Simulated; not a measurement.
Reaction (ligand exchange at a Ge–O bond): `O[SiH](O)[O][GeH3]` + `CN[SiH2]F` → `C[N]([GeH3])[SiH2]F` + `O[SiH](O)O`

Isolated molecules relaxed with PBE0-D4/def2-TZVP; ΔE leaves out vibrations. CCSD(T)/CBS adds triple-zeta CCSD(T) − MP2 to the extrapolated MP2 energy (def2 sets, frozen cores). Functionals use def2-TZVPP. For Ge outer-core shells are correlated without core-valence functions, which leaves a few kJ/mol of doubt a bond. Scalar relativity is left out up to krypton. One conformer a species, not always the lowest.

```tsv
species	PBE0 energy (Eh)
`O[SiH](O)[O][GeH3]`	-2595.43402
`CN[SiH2]F`	-485.64889
`C[N]([GeH3])[SiH2]F`	-2563.58887
`O[SiH](O)O`	-517.48224
```

Task: Work out ΔE.

Result: ΔE = (-2563.58887) + (-517.48224) − (-2595.43402) − (-485.64889) = 0.01180 Eh = +31.0 kJ/mol. CCSD(T)/CBS gives +26.6 kJ/mol.

Largest T1 diagnostic among the species: 0.012.

In def2-TZVPP, CCSD(T) changes the Hartree–Fock value by −21.0 kJ/mol (the triples alone add −2.7 kJ/mol) and MP2 changes it by −23.7 kJ/mol. The D4 term adds −5.3 kJ/mol with B3LYP and −2.7 kJ/mol with PBE0; it sums over pairs of atoms, weighted by their polarisabilities, and B3LYP, whose exchange is more repulsive, gets the larger term.

B3LYP here is the variant with VWN-RPA as its local correlation; programs differ in this.

Wall-clock times of runs on species here: PBE0-D4/def2-TZVP vibrational analysis (3 runs), 90 s to 3.2 min each. They ran on 2 threads of AMD EPYC 7R13 (where recorded), plus one NVIDIA H100 GPU for one of the runs. Some shared hosts and GPUs; development build.
